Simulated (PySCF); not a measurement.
PySCF input:

```python
from pyscf import gto, scf, dft

mol = gto.M(
    atom='''
    N    -1.15644893    0.10559007    0.10949204
    C     0.14327585    0.27480002   -0.02643780
    O     1.03921952   -0.59683604   -0.07594837
    H    -1.57929984    1.03526068    0.10968394
    H     0.50103112    1.35149704   -0.10991451
    ''',
    basis='def2-tzvpd',
    charge=-1,
    spin=0,
    verbose=4,
)

mf = dft.RKS(mol, xc='m06l').density_fit(auxbasis='def2-universal-jkfit')
mf.grids.level = 4
mf.conv_tol = 1e-9
mf.max_cycle = 100
mf.max_memory = 1500
mf.kernel()
if not mf.converged:
    mf = mf.newton()
    mf.kernel(mf.make_rdm1())
mf.analyze()
```

Q: What final total energy does it print?

A: -169.34540 Eh (M06-L/def2-TZVPD).

It need not be the lowest isomer of its formula. Whether it binds its extra electron was not tested at this geometry.
